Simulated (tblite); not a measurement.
Start geometry of `[C]#CCSC(F)(F)F` [radical] from a force field or distance geometry (Å):
```
atom  x, y, z in Å
C1     2.5357    0.6627    1.6305
C2     1.7046    0.2186    0.3945
C3     0.9584   -0.2329   -0.7661
S4    -0.5394    0.7570   -1.1036
C5    -1.5273    0.1351    0.2677
F6    -1.5670   -1.2165    0.2591
F7    -1.0355    0.5345    1.4506
F8    -2.7951    0.5806    0.1793
H9     1.5929   -0.1450   -1.6539
H10    0.6817   -1.2895   -0.6805
```

Q: What comes out of this run: GFN2-xTB geometry optimisation, gas phase in tblite?

A: 
```
atom  x, y, z in Å
C1     2.339    0.603    1.391
C2     1.743    0.219    0.429
C3     1.014   -0.234   -0.746
S4    -0.475    0.771   -1.064
C5    -1.526    0.135    0.296
F6    -1.576   -1.199    0.290
F7    -1.086    0.506    1.494
F8    -2.764    0.589    0.153
H9     1.628   -0.111   -1.639
H10    0.712   -1.275   -0.628
```

The energy falls by 260.8 kJ/mol over 26 L-BFGS steps, the largest force on an atom goes from 9.64 to 0.008 eV/Å, and the atoms move by 0.113 Å rms after alignment. The bond that changes most is C1≡C2 (ends: carbon bonded to C; carbon bonded to 2 C), which shortens by 0.359 Å. Bonds longer at the end by more than 0.005 Å: 1 of 9; shorter: 4. Among the angles that change most is H9–C3–H10, from 106.7° to 110.6°. Rotational constants go from 2799, 1256, 1087 to 2926, 1304, 1135 MHz. The orientation of the end geometry is arbitrary; only internal coordinates are fixed.

Time: 0.14 s of wall time. Hardware: Arm Neoverse V1, one thread, no GPU, on a shared host.

Its GFN2-xTB frequencies are all real (lowest 27 cm⁻¹). 2 starts were optimised and ended at 0.00 and 0.04 kcal/mol (GFN2-xTB); the lowest of these is shown.

One conformer stands for the species.

These are computed values.
